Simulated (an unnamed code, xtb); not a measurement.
One start relaxed at several levels (xtb for GFN2-xTB, else the unnamed code in def2-TZVP; the unnamed code runs restricted): CH4F2Si2, drawn as F[Si@@H]1C[Si@@H]1F.

```xyz
9

Si     0.6114    -0.9394     0.5933
C     -0.8697     0.1000     0.2222
Si     0.3903     0.6770    -0.9987
F      0.9950     2.1892    -0.5611
F      1.3533    -0.4315     2.0198
H      0.3563    -2.3634     0.3297
H     -1.1081     0.8435     1.0103
H     -1.7085    -0.4644    -0.2344
H     -0.0199     0.3891    -2.3811
```
Charge 0, spin multiplicity 1.

Bonds are judged by distance (1.2 times the sum of covalent radii, 1.32 for bridging hydrogen, 1.5 where pieces are held stiffly; atoms across a flat four-ring of two O, N, S or halogen bridges, and doubly bridged s-block atoms, are not joined).

```
level         first stationary point  lowering from it (kcal/mol)  final structure  point group  C–Si bonds (Å)  F–Si bonds (Å)  Si–Si bonds (Å)  lowest mode (cm⁻¹)  rough cost (core-s, shared machine)
------------  ----------------------  ---------------------------  ---------------  -----------  --------------  --------------  ---------------  ------------------  -----------------------------------
GFN2-xTB                     minimum                          0.0       same bonds           Cs           1.930           1.620            2.269                  85                                    -
PBE                          minimum                          0.0       same bonds           Cs           1.898           1.619            2.261                  85                                  300
B3LYP (VWN5)                 minimum                          0.0       same bonds           Cs           1.892           1.605            2.251                  88                                  500
```

GFN2-xTB: Another start of this set ends 16.8 kcal/mol lower at this level (F[SiH](F)C=[SiH2]; C1).
PBE: Another start of this set ends 4.40 kcal/mol lower at this level (F[SiH](F)C=[SiH2]; C1).
B3LYP (VWN5): Another start of this set ends 9.86 kcal/mol lower at this level (F[SiH](F)C=[SiH2]; C1).
